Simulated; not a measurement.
A set of 12 reactions (group exchange), with CCSD(T)/CBS values in kJ/mol:

| reaction | ΔE |
| --- | --- |
| `[F][GeH2][O][GeH3]` + `N[SiH2]N` → `N[SiH](N)[GeH3]` + `[OH][GeH2][F]` | 22.4 |
| `BC[SiH2]CC` + `FC(Br)I` → `CC[SiH2]I` + `BCC(F)Br` | -116.8 |
| `[SiH3]Cl` + `[NH2][AlH][SiH2]O` → `[NH2][AlH][SiH2][SiH2]Cl` + H₂O | 48.6 |
| `[CH3][AlH][CH]=N` + `CCC` → `CC(C)C=N` + `[CH3][AlH2]` | 7.4 |
| `C[SiH](Cl)C#CO` + `OC[NH][AlH2]` → `C[SiH](Cl)[NH][AlH2]` + `OC#CCO` | -41.4 |
| `C#C[SiH2]O` + CH₃OH → `OC[SiH2]O` + `C#C` | 56.8 |
| `CC[SiH]` + `CSSC` → `C[SiH]` + `CCSSC` | -18.0 |
| `C[SiH](Cl)[SnH3]` + BH₃ → `B[SiH](Cl)[SnH3]` + CH₄ | 5.9 |
| `[NH2][Al]([OH])[CH]=O` + `NCS` → `NC(S)C=O` + `[NH2][AlH][OH]` | -18.8 |
| `BN1[SiH2]C1F` + `C[SiH](O)F` → `BC[SiH](O)F` + `FC1N[SiH2]1` | 115.3 |
| `CCCCS` + `CCC(C)CC` → `CCC(C)(CC)CC` + `CCS` | -4.2 |
| `C=CCC(C)C` + `[SH][AlH][SH]` → `[CH3][Al]([SH])[SH]` + `C=CCCC` | -43.6 |

Calculated with an electronic-structure code (gas phase, PBE0-D4/def2-TZVP geometries, no zero-point term in ΔE). CCSD(T)/CBS is the MP2 limit (def2-TZVPP, def2-QZVPP) plus CCSD(T) − MP2 in def2-TZVPP, frozen cores. This one scheme is used for every species. DFT in def2-TZVPP. B3LYP here is the variant with VWN-RPA as its local correlation; programs differ in this. Elements past krypton have def2 core potentials. For Br, Ge, I, Sn outer-core shells are correlated without core-valence functions, which leaves a few kJ/mol of doubt a bond. Scalar relativity is left out up to krypton. Each species was taken in one conformer, which may not be the lowest.

**Question.** Give the mean, mean absolute and largest difference (level minus CCSD(T)/CBS, kJ/mol) for: PBE-D4, r2SCAN-D4, PBE0-D4, B3LYP-D4, ωB97X-V, B2PLYP, r2SCAN, PBE0, B3LYP, HF/def2-TZVPP, SCS-MP2/def2-TZVPP, CCSD(T)/def2-TZVPP, HF/def2-QZVPP, HF/CBS(def2). (Best estimate.)

**Answer.** Computed: 
```
             level  mean  mean absolute  largest
            PBE-D4  -4.9            9.1    -34.1
         r2SCAN-D4  -2.4            4.1    -17.7
           PBE0-D4  -4.1            5.3    -15.4
          B3LYP-D4   1.7            2.5      7.0
           ωB97X-V   0.9            3.3     12.0
            B2PLYP   3.7            4.5     13.8
            r2SCAN  -1.8            4.3    -17.9
              PBE0  -2.5            5.4    -15.2
             B3LYP   4.5            6.1     19.0
     HF/def2-TZVPP  11.8           18.8     68.0
SCS-MP2/def2-TZVPP   4.5            5.3     15.7
CCSD(T)/def2-TZVPP   0.9            1.8      4.3
     HF/def2-QZVPP  12.3           19.2     68.7
      HF/CBS(def2)  12.3           19.2     68.8
```

The largest T1 diagnostic in the set is 0.014, for `[NH2][Al]([OH])[CH]=O` (customary mark 0.02).

CCSD(T)/CBS is a level of theory with its own doubt, and the functionals carry their triple-zeta basis error, so these figures describe this set and don't rank the functionals.

Wall-clock times of runs on species here (3 to 26 atoms): PBE-D4/def2-TZVPP single point (48 runs), 0.25 to 17 s each on 2 to 6 threads, plus one NVIDIA H100 GPU for 3 of the runs; B3LYP-D4/def2-TZVPP single point (48 runs), 0.25 to 16 s each on 2 to 6 threads, plus one NVIDIA H100 GPU for 3 of the runs; wB97X-V/def2-TZVPP single point (48 runs), 0.5 to 27 s each on 2 to 6 threads, plus one NVIDIA H100 GPU for 3 of the runs; CCSD(T)/def2-QZVPP single point (13 runs), 1.4 s to 6.2 min each on 2 threads, plus one NVIDIA H100 GPU for 5 of the runs; PBE0-D4/def2-TZVP relaxation (48 runs), 0.8 s to 3 min each on 2 to 6 threads, plus one NVIDIA H100 GPU for 5 of the runs; PBE0-D4/def2-TZVP vibrational analysis (32 runs), 0.8 s to 9.3 min each on 2 to 4 threads. They ran on various AMD EPYC, Arm Neoverse and Intel Xeon processors (where recorded). Some hosts and some GPUs were shared, so the times are rough. The program was a development build.
